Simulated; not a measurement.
Program: an electronic-structure code. Geometries: PBE0-D4/def2-TZVP. ΔE: electronic, gas phase. CBS: MP2 limit from def2 TZ/QZ plus the TZ coupled-cluster correction, frozen cores. This one scheme is used for every species. DFT in def2-TZVPP. B3LYP here is the variant with VWN-RPA as its local correlation; programs differ in this. Each species was taken in one conformer, which may not be the lowest.

`O=CO[SiH3]` + `CNCF` → `CN([SiH3])CF` + `O=CO`  (ligand exchange at the Si–O bond)

```json
{"level": "B3LYP", "ΔE (kJ/mol)": "43.0"}
{"level": "MP2/def2-TZVPP", "ΔE (kJ/mol)": "36.4"}
```

(1) What does CCSD(T)/CBS give? (An estimate is asked.)

Largest T1 diagnostic among the species: 0.016.

Results:

(1) The calculation gave: +39.1 kJ/mol. The listed levels differ from it by 3.9, -2.7 kJ/mol.

In def2-TZVPP, CCSD(T) changes the Hartree–Fock value by −13.5 kJ/mol (the triples alone add −1.7 kJ/mol) and MP2 changes it by −14.9 kJ/mol. The D4 term adds −5.4 kJ/mol with B3LYP and −3.1 kJ/mol with PBE0; it sums over pairs of atoms, weighted by their polarisabilities, and B3LYP, whose exchange is more repulsive, gets the larger term.

CCSD(T)/CBS has its own doubt, a few kJ/mol and more with outer-core shells, so smaller differences from it don't rank the levels.

Wall times of runs on species here (5 to 13 atoms): PBE0-D4/def2-TZVPP single point (4 runs), 1.6 to 3.6 s each on 2 to 4 threads; PBE0-D4/def2-TZVP vibrational analysis (3 runs), 51 s to 1.8 min each on 2 threads. They ran on various AMD EPYC and Arm Neoverse processors. The hosts were shared with other jobs. The program was a development build.
